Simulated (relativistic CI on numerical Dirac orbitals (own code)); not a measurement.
# One change at a time: Sg XLIII

Base calculation: Dirac-Coulomb-Breit CI, separate exchange-only KLI orbitals for each configuration, model QED (radiative potential, 1s self-energy scaled to tabulated hydrogen-like ionisation energies), unscaled Slater integrals.

CI space (outside the closed core [Kr] 4d10): 4f14 5s2 5p2, 4f14 5s 5p3, 4f14 5s2 5p 5d, 4f14 5p4, 4f14 5s2 5d2, 4f14 5s2 5p 5f, 4f14 5s 5p2 5d, 4f14 5s2 5p 5g, 4f14 5s2 5f2, 4f14 5s 5p2 5f, 4f14 5p2 5d2, 4f12 5s2 5p4, 4f14 5s2 5d 5f, 4f14 5s 5p2 5g, 4f14 5p3 5d, 4f14 5s 5p 5d2. Levels of other configurations are missing.

Variants: (1) QED terms removed. Shifts of the energy above 4f14 5s2 5p2 3P_0, in eV, for the lowest level and the first level of each name with at least 55 % of one term (blank where a level changes its place among those of its configuration and J or its character, or is not in the variant):

| Level | Base | Δ(1) |
| --- | --- | --- |
| 4f14 5s2 5p2 3P_0 | 0.000 | 0.000 |
| 4f14 5s2 5p2 3P_1 | 180.837 | +0.022 |
| 4f14 5s2 5p2 1D_2 | 184.216 | +0.022 |
| 4f14 5s2 5p 5d 3F°_2 | 330.671 | +0.427 |
| 4f14 5s2 5p2 3P_2 | 367.803 | +0.052 |
| 4f14 5s2 5p2 1S_0 | 375.398 | +0.053 |
| 4f14 5s 5p3 3D°_3 | 463.412 | +1.450 |
| 4f14 5s 5p3 3P°_0 | 467.735 | +1.445 |
| 4f14 5s 5p3 1D°_2 | 475.572 | +1.429 |
| 4f14 5s2 5p 5d 3P°_0 | 525.416 | +0.483 |
| 4f14 5s2 5p 5d 3P°_1 | 525.692 | +0.479 |
| 4f14 5s2 5p 5d 3F°_4 | 548.016 | +0.391 |
| 4f14 5s2 5p 5f 3G_3 | 552.620 | +0.466 |
| 4f14 5s2 5p 5d 3D°_3 | 563.310 | +0.408 |
| 4f14 5s2 5p 5d 1P°_1 | 565.574 | +0.407 |
| 4f14 5p4 3P_2 | 573.717 | +2.804 |
| 4f14 5p4 1S_0 | 580.432 | +2.805 |
| 4f14 5s 5p2 5d 5D_0 | 602.593 | +1.894 |
| 4f14 5s 5p2 5d 3P_0 | 636.661 | +1.849 |
| 4f14 5s 5p2 5d 3G_5 | 642.386 | +1.804 |

At this charge energies of transitions that change n are usually good to better than 1 %, and those within a shell (Δn = 0) to a few per cent.

Ionisation energy from the two ground configurations alone: base 1807.83 eV.

LS names give the leading component of a level, which can be under half, so a name can repeat, a term be missing and a line seem to break the LS rules.

Run times: of two timed runs behind this, the shorter needed 0.76 s of wall time and the longer 0.97 s, on one thread (processor not recorded).
